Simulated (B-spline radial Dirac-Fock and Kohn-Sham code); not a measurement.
**Auger decay of the 4f5/2 hole in No⁺**

System: the No⁺ ion, configuration [Rn] 5f14 7s1.

Input file task.json (cfg lists n, l and occupation; rrms is the nuclear radius in fm):

```json
{"items": [{
  "Z": 102,
  "q": 1,
  "cfg": [[1, 0, 2], [2, 0, 2], [2, 1, 6], [3, 0, 2], [3, 1, 6], [3, 2, 10], [4, 0, 2], [4, 1, 6], [4, 2, 10], [4, 3, 14], [5, 0, 2], [5, 1, 6], [5, 2, 10], [5, 3, 14], [6, 0, 2], [6, 1, 6], [7, 0, 1]],
  "A": 259,
  "rrms": 5.8989,
  "do": ["binding", "quiet", "decay"],
  "holes": ["K", "L1", "L2", "L3", "M1", "M2", "M3", "M4", "M5", "N1", "N2", "N3", "N4", "N5", "N6", "N7"]
}]}
```

Command: `python xray_run.py task.json out`

These are calculated numbers from a B-spline atomic structure program; the model is a relativistic independent-particle model: LDA orbitals of the hole state, radiative multipoles to third order, Auger rates from the Coulomb interaction with a continuum orbital, Dirac-Fock energies. Kinetic energies are configuration averages from the vacuum level; the two-hole energies are estimated from single-hole states.

```tsv
transition	kinetic energy (eV)	width (meV)	share (%)
N6-O2O5	58.30	35.3	3.5
N6-O1O6	117.1	77.7	7.8
N6-O3O4	151.4	42.4	4.3
N6-O3O5	169.3	29.4	2.9
N6-O2O6	205.8	73.9	7.4
N6-O3O6	314.1	110	11.1
N6-O4O6	445.6	98.1	9.8
N6-O5O6	460.3	148	14.8
N6-O6O6	606.4	83.8	8.4
N6-O6O7	608.3	136	13.6
```

The listed channels hold 84 % of the non-radiative rate. Summed by principal shells, of 0.998 eV in all: NOO 92.7 %, NOP 7.1 %.
